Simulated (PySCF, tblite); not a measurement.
Isomers of C8H9N. Computed with GFN2-xTB (tblite): harmonic, unscaled wavenumbers at the GFN2-xTB geometry, gas phase. Errors from tens to a few hundred cm⁻¹ against measured bands are possible. One conformer each.

Electronic energies: PBE0/pcSseg-1 single points on the GFN2-xTB geometries (PySCF, gas phase).

```
               SMILES  electronic energy, lowest = 0 (kJ/mol)
       C=Cc1ccnc(C)c1                                     0.0
  C=C1C[C@@H]1n1cccc1                                   171.3
C=N[C@@H]1CC12C=CC=C2                                   189.7
```

Task: How do GFN2-xTB zero-point energies change the relative energies?

Result: 
| SMILES | ZPE (kJ/mol) | of it from modes above 1550 cm⁻¹ | electronic (kJ/mol) | with ZPE, lowest = 0 (kJ/mol) | lowest mode (cm⁻¹) | rings |
| --- | --- | --- | --- | --- | --- | --- |
| C=Cc1ccnc(C)c1 | 379.8 | 194.0 | 0.0 | 0.0 | 30 | 1 |
| C=C1C[C@@H]1n1cccc1 | 381.5 | 187.8 | 171.3 | 173.1 | 22 | 2 |
| C=N[C@@H]1CC12C=CC=C2 | 378.7 | 185.3 | 189.7 | 188.7 | 75 | 2 |

The zero-point energies span 2.8 kJ/mol, from `C=N[C@@H]1CC12C=CC=C2` to `C=C1C[C@@H]1n1cccc1`. The order is unchanged.

Task: And how do the electronic energies of GFN2-xTB itself compare?

Result: `C=Cc1ccnc(C)c1` 0.0; `C=C1C[C@@H]1n1cccc1` 86.7; `C=N[C@@H]1CC12C=CC=C2` 139.1 kJ/mol, lowest = 0. Against the energies above, taken from the same isomer `C=Cc1ccnc(C)c1`, the largest difference is 84.6 kJ/mol.

Wall times with 18 atoms in the input, where recorded: PBE0/pcSseg-1 NMR shielding in PySCF (3 runs), 28 to 83 s each. They ran on one thread of Arm Neoverse V2 or Intel Xeon at 2.5 GHz (where recorded). Each time covers all that its run computed. Some hosts were shared with other jobs.
